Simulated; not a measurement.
Born–Oppenheimer molecular dynamics of C$_{2}$H$_{7}$AlFN (12 atoms, charge 0, multiplicity 1). It starts from a relaxed structure.

These are results of RKS PBE0/STO-3G, not measurements.

```
ensemble                      : NVE (velocity Verlet)
time step                     : 0.5 fs
steps asked                   : 198
starting velocities drawn for : 500 K
seed                          : 475758
```

Frames 0.5 fs apart, positions in Å, forces in eV/Å.

Velocities at 20.0 fs (Å/ps):

```
N 1.23 0.74 -0.33
C -1.30 -2.84 -1.02
Al -1.90 1.74 1.80
C -4.91 -0.51 -0.06
F 2.08 0.22 -1.85
H 31.21 1.13 13.02
H 0.75 -0.99 4.14
H -11.08 -21.38 4.12
H 15.33 4.09 8.90
H 17.76 14.98 -20.20
H -1.08 -24.35 -19.50
H 15.78 5.28 13.62
```

```xyz
12
Properties=species:S:1:pos:R:3:forces:R:3 time_fs=20.0 energy_less_start_eV=0.369 T=216
N -1.269 0.506 1.117 0.62 -0.03 0.08
C -0.259 -0.421 0.506 0.03 -0.11 0.76
Al 1.516 0.390 0.383 0.50 0.22 0.31
C -0.297 -0.538 -1.043 1.84 -0.65 0.19
F 1.119 -0.050 -1.389 -2.42 -0.35 -0.06
H -1.009 1.509 0.867 -0.46 -0.62 -0.25
H -2.152 0.264 0.613 -0.64 0.68 -0.07
H -0.478 -1.393 0.996 0.55 0.09 -0.54
H 2.887 -0.236 0.399 -0.26 -0.14 0.32
H 1.391 1.873 0.671 0.04 -0.27 -0.32
H -0.393 -1.579 -1.460 0.27 0.64 0.14
H -1.036 0.117 -1.515 -0.07 0.55 -0.56
12
Properties=species:S:1:pos:R:3:forces:R:3 time_fs=20.5 energy_less_start_eV=0.406 T=188
N -1.269 0.506 1.117 0.75 -0.04 0.10
C -0.259 -0.422 0.505 -0.05 -0.43 0.94
Al 1.515 0.391 0.384 0.66 0.21 0.27
C -0.299 -0.539 -1.043 2.13 -1.21 0.11
F 1.120 -0.050 -1.389 -2.46 -0.38 0.00
H -0.994 1.509 0.874 -0.58 -0.67 -0.26
H -2.153 0.265 0.615 -0.63 0.76 -0.10
H -0.483 -1.404 0.997 0.62 0.41 -0.68
H 2.894 -0.234 0.404 -0.41 -0.09 0.32
H 1.399 1.880 0.660 0.01 -0.35 -0.32
H -0.394 -1.591 -1.470 0.27 1.09 0.32
H -1.028 0.120 -1.509 -0.31 0.70 -0.71
12
Properties=species:S:1:pos:R:3:forces:R:3 time_fs=21.0 energy_less_start_eV=0.440 T=162
N -1.268 0.507 1.117 0.79 -0.10 0.10
C -0.260 -0.424 0.505 -0.12 -0.67 1.06
Al 1.515 0.392 0.385 0.81 0.19 0.22
C -0.301 -0.539 -1.043 2.34 -1.58 0.03
F 1.120 -0.050 -1.391 -2.48 -0.40 0.06
H -0.980 1.507 0.879 -0.67 -0.66 -0.28
H -2.155 0.267 0.616 -0.57 0.82 -0.09
H -0.487 -1.413 0.997 0.68 0.65 -0.77
H 2.900 -0.232 0.409 -0.54 -0.05 0.31
H 1.409 1.887 0.649 -0.03 -0.41 -0.30
H -0.393 -1.599 -1.479 0.26 1.43 0.46
H -1.021 0.125 -1.504 -0.47 0.78 -0.81
12
Properties=species:S:1:pos:R:3:forces:R:3 time_fs=21.5 energy_less_start_eV=0.461 T=146
N -1.267 0.507 1.117 0.76 -0.23 0.09
C -0.261 -0.425 0.505 -0.16 -0.83 1.12
Al 1.514 0.393 0.386 0.92 0.16 0.17
C -0.302 -0.540 -1.043 2.45 -1.73 -0.06
F 1.120 -0.050 -1.391 -2.48 -0.42 0.12
H -0.968 1.504 0.884 -0.73 -0.58 -0.30
H -2.158 0.271 0.618 -0.46 0.87 -0.07
H -0.489 -1.421 0.995 0.71 0.82 -0.81
H 2.905 -0.231 0.416 -0.65 -0.02 0.31
H 1.417 1.892 0.637 -0.06 -0.45 -0.29
H -0.392 -1.605 -1.486 0.24 1.64 0.56
H -1.015 0.132 -1.502 -0.54 0.78 -0.84
12
Properties=species:S:1:pos:R:3:forces:R:3 time_fs=22.0 energy_less_start_eV=0.462 T=145
N -1.266 0.507 1.117 0.66 -0.40 0.08
C -0.261 -0.427 0.505 -0.19 -0.89 1.12
Al 1.513 0.394 0.387 1.01 0.12 0.12
C -0.303 -0.541 -1.043 2.45 -1.65 -0.18
F 1.120 -0.050 -1.392 -2.47 -0.44 0.17
H -0.958 1.499 0.888 -0.74 -0.45 -0.33
H -2.162 0.277 0.619 -0.32 0.90 -0.02
H -0.489 -1.427 0.991 0.72 0.89 -0.80
H 2.909 -0.229 0.423 -0.72 0.00 0.30
H 1.426 1.896 0.624 -0.10 -0.47 -0.27
H -0.390 -1.606 -1.493 0.20 1.71 0.60
H -1.010 0.141 -1.501 -0.50 0.67 -0.80
12
Properties=species:S:1:pos:R:3:forces:R:3 time_fs=22.5 energy_less_start_eV=0.443 T=160
N -1.265 0.508 1.117 0.52 -0.61 0.07
C -0.262 -0.429 0.506 -0.19 -0.86 1.05
Al 1.512 0.394 0.388 1.06 0.08 0.06
C -0.303 -0.543 -1.043 2.36 -1.35 -0.29
F 1.120 -0.051 -1.393 -2.43 -0.46 0.23
H -0.949 1.493 0.892 -0.72 -0.26 -0.36
H -2.168 0.285 0.621 -0.16 0.90 0.03
H -0.487 -1.431 0.985 0.69 0.87 -0.74
H 2.911 -0.228 0.431 -0.77 0.01 0.29
H 1.435 1.899 0.611 -0.13 -0.47 -0.24
H -0.388 -1.604 -1.498 0.16 1.64 0.59
H -1.007 0.151 -1.503 -0.38 0.48 -0.69
12
Properties=species:S:1:pos:R:3:forces:R:3 time_fs=23.0 energy_less_start_eV=0.408 T=186
N -1.263 0.508 1.117 0.34 -0.82 0.06
C -0.263 -0.431 0.506 -0.17 -0.74 0.91
Al 1.512 0.395 0.389 1.07 0.04 0.01
C -0.303 -0.545 -1.043 2.20 -0.85 -0.40
F 1.119 -0.051 -1.394 -2.38 -0.47 0.28
H -0.942 1.487 0.894 -0.66 -0.03 -0.39
H -2.173 0.296 0.622 0.00 0.88 0.09
H -0.484 -1.433 0.978 0.64 0.77 -0.62
H 2.911 -0.226 0.439 -0.78 0.00 0.28
H 1.443 1.901 0.597 -0.16 -0.44 -0.22
H -0.386 -1.597 -1.501 0.11 1.45 0.53
H -1.004 0.163 -1.506 -0.20 0.22 -0.53
12
Properties=species:S:1:pos:R:3:forces:R:3 time_fs=23.5 energy_less_start_eV=0.368 T=217
N -1.262 0.508 1.117 0.15 -1.03 0.06
C -0.264 -0.434 0.507 -0.13 -0.52 0.72
Al 1.512 0.396 0.390 1.04 -0.01 -0.05
C -0.303 -0.547 -1.043 2.00 -0.19 -0.47
F 1.118 -0.051 -1.395 -2.31 -0.48 0.34
H -0.937 1.480 0.896 -0.58 0.20 -0.42
H -2.179 0.308 0.624 0.16 0.83 0.13
H -0.479 -1.433 0.969 0.56 0.57 -0.47
H 2.909 -0.224 0.448 -0.76 -0.02 0.27
H 1.451 1.902 0.583 -0.19 -0.40 -0.19
H -0.383 -1.587 -1.504 0.06 1.13 0.42
H -1.002 0.175 -1.510 0.01 -0.08 -0.35
12
Properties=species:S:1:pos:R:3:forces:R:3 time_fs=24.0 energy_less_start_eV=0.332 T=244
N -1.261 0.508 1.116 -0.03 -1.19 0.08
C -0.265 -0.436 0.508 -0.07 -0.23 0.47
Al 1.511 0.397 0.391 0.97 -0.07 -0.11
C -0.302 -0.549 -1.043 1.80 0.58 -0.48
F 1.117 -0.051 -1.396 -2.23 -0.49 0.38
H -0.933 1.474 0.896 -0.48 0.41 -0.43
H -2.184 0.323 0.625 0.28 0.75 0.17
H -0.473 -1.432 0.958 0.47 0.30 -0.27
H 2.905 -0.223 0.458 -0.71 -0.05 0.27
H 1.458 1.902 0.568 -0.22 -0.34 -0.16
H -0.380 -1.574 -1.505 0.00 0.69 0.25
H -1.000 0.186 -1.516 0.22 -0.38 -0.16
12
Properties=species:S:1:pos:R:3:forces:R:3 time_fs=24.5 energy_less_start_eV=0.307 T=264
N -1.259 0.507 1.116 -0.18 -1.28 0.10
C -0.266 -0.439 0.509 0.01 0.13 0.19
Al 1.511 0.398 0.392 0.87 -0.12 -0.17
C -0.301 -0.551 -1.044 1.61 1.40 -0.44
F 1.115 -0.051 -1.396 -2.13 -0.49 0.43
H -0.930 1.469 0.896 -0.37 0.59 -0.43
H -2.188 0.339 0.628 0.37 0.64 0.18
H -0.465 -1.430 0.947 0.36 -0.02 -0.05
H 2.900 -0.222 0.469 -0.64 -0.10 0.26
H 1.465 1.902 0.553 -0.24 -0.26 -0.13
H -0.377 -1.560 -1.505 -0.06 0.17 0.05
H -0.998 0.197 -1.521 0.40 -0.65 0.02
12
Properties=species:S:1:pos:R:3:forces:R:3 time_fs=25.0 energy_less_start_eV=0.296 T=272
N -1.258 0.507 1.116 -0.28 -1.28 0.14
C -0.266 -0.441 0.510 0.09 0.51 -0.10
Al 1.511 0.399 0.393 0.75 -0.18 -0.23
C -0.299 -0.552 -1.044 1.46 2.21 -0.34
F 1.114 -0.052 -1.397 -2.01 -0.49 0.47
H -0.929 1.466 0.895 -0.27 0.69 -0.41
H -2.192 0.357 0.631 0.41 0.50 0.17
H -0.457 -1.428 0.936 0.24 -0.37 0.17
H 2.893 -0.221 0.480 -0.53 -0.15 0.25
H 1.471 1.900 0.537 -0.26 -0.18 -0.10
H -0.374 -1.545 -1.506 -0.13 -0.39 -0.18
H -0.994 0.207 -1.527 0.53 -0.87 0.18
12
Properties=species:S:1:pos:R:3:forces:R:3 time_fs=25.5 energy_less_start_eV=0.297 T=271
N -1.257 0.506 1.116 -0.32 -1.18 0.18
C -0.267 -0.443 0.511 0.17 0.87 -0.40
Al 1.511 0.400 0.394 0.59 -0.23 -0.28
C -0.297 -0.554 -1.044 1.34 2.92 -0.20
F 1.112 -0.052 -1.398 -1.88 -0.48 0.50
H -0.927 1.464 0.892 -0.18 0.71 -0.37
H -2.195 0.376 0.634 0.41 0.34 0.14
H -0.449 -1.427 0.926 0.13 -0.70 0.38
H 2.884 -0.220 0.491 -0.41 -0.22 0.25
H 1.477 1.898 0.521 -0.27 -0.08 -0.08
H -0.372 -1.531 -1.507 -0.19 -0.94 -0.41
H -0.989 0.214 -1.532 0.60 -1.02 0.29
```

Of the whole run (99 fs, mean temperature of the second half 261 K): The conserved energy stayed within 0.29 meV per atom of its start (net change 0.24 meV per atom), so the integration is sound. The temperature averaged 0.52 of the 500 K drawn at the start: a run that starts near a minimum puts about half its kinetic energy into the potential. A run of 0.099 ps of so small a system gives no equilibrium averages. Limits of this set-up: minimal basis.

The run took 13 min on 1 CPU thread of a shared host.
